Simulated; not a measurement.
Values are calculated unless marked as measured or tabulated.
Problem. These are the eigenvalues of the occupied orbitals of an atom or ion with whole-number occupations (hartree). Code: a radial shooting solver on a logarithmic mesh with Libxc functionals. Model: scalar-relativistic Kohn-Sham, LDA (Slater exchange, Perdew-Wang correlation), spin-polarised, spherical densities, finite nucleus; Fermi nuclear charge, rms radius of each element as measured or else 0.836 A^(1/3) + 0.57 fm.

orbital  eigenvalue
1s up     -5369.058
1s down   -5369.058
2s up     -1041.652
2s down   -1041.651
2p up     -833.7302
2p down   -833.7301
3s down   -270.3698
3s up     -270.3696
3p down   -213.8546
3p up     -213.8545
3d down   -171.6469
3d up     -171.6468
4s down   -72.21147
4s up     -72.21142
4p down   -53.82138
4p up     -53.82135
4d down   -37.74980
4d up     -37.74976
4f down   -21.58693
4f up     -21.58681
5s down   -16.47210
5s up     -16.47157
5p down   -10.53315
5p up     -10.53252
5d down    -5.00095
5d up      -5.00035
6s up      -2.11246
6s down    -2.11213
6p up      -0.80437
6p down    -0.80114
7s up      -0.12786
5f up      -0.03074
5f down    -0.02960

Which element is it, and in what charge state? The configuration may be excited. Open shells, if any, are filled with parallel spins first.

Solution. Z = 101, mendelevium, charge 0: Md in [Rn] 5f14 7s1. The list shows which subshells hold electrons but not how many an open one holds; the 1s level, -5369.1 hartree, gives Z - s = 103.6 by -(Z - s)^2/2, which with screening and relativity narrows Z to a few neighbours, and the depths of the outer levels then fix element, charge and occupations together.

The calculation behind this needed 0.6 s on one thread (processor not recorded).
